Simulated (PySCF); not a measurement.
## Electronic absorption of C4H12NPS

Compound: C₄H₁₂NPS.
SMILES: `CN(C)C[P@H](C)=S`

Computed with TDDFT B3LYP/def2-SVPD, vertical, gas phase, core orbitals frozen in the response (PySCF). One conformer (not necessarily the lowest) at the GFN2-xTB geometry, without solvent, vibrations or thermal averaging. Torsions of this conformer, `[CH3:1][N:2]([CH3:3])[CH2:4][P@H:5]([CH3:6])=[S:7]`: C1–N2–C4–P5 -89°, N2–C4–P5–C6 -59°.

```tsv
state	E (eV)	λ (nm)	f	main configurations (H = HOMO, L = LUMO)
S1	5.35	231.8	0.013	H→L (84%), H→L+1 (11%)
S2	5.54	224.0	0.024	H-1→L (84%)
S3	5.70	217.7	0.015	H→L+1 (63%), H→L+2 (10%)
S4	5.73	216.5	0.031	H→L+2 (52%), H→L+3 (16%), H→L+1 (13%)
S5	5.85	211.8	0.042	H-1→L+2 (48%), H-1→L+3 (24%), H-1→L+1 (15%)
S6	5.90	210.2	0.025	H-1→L+1 (65%), H-1→L+2 (11%)
S7	5.99	206.9	0.0096	H-2→L (77%)
S8	6.06	204.5	0.027	H→L+3 (58%), H→L+2 (15%), H-1→L+3 (10%)
```

Triplets (Tamm–Dancoff): T1 5.17 eV, H→L (35%), H-1→L (19%), H-1→L+1 (12%); T2 5.24 eV, H-1→L (26%), H→L (20%), H-1→L+1 (19%); T3 5.40 eV, H→L+2 (36%), H→L (28%), H→L+3 (22%).

The lowest singlet comes at 232 nm (516 kJ/mol) in the ultraviolet; it is weak; its leading configuration is HOMO→LUMO (84%). The strongest level in the table is S5 at 5.85 eV (212 nm, f = 0.042). Löwdin shares by element: HOMO sulfur 64%, phosphorus 13%, nitrogen 9%, carbon 6% or more; LUMO carbon 32% or more, sulfur 8% (atoms not listed hold the other 60%). The listed states span 0.71 eV, and the widest gap between neighbours is 0.19 eV (S1 to S2). Weighted by f, the mean energy of these states is 5.79 eV. Of the 8 states listed, 7 reach f = 0.01 and none stays under 0.0005. Singlets were solved by full linear response, triplets in the Tamm–Dancoff approximation.

The TDDFT B3LYP/def2-SVPD run behind this (19 atoms in its input) took 2.5 min (wall time) on one thread (processor not recorded).
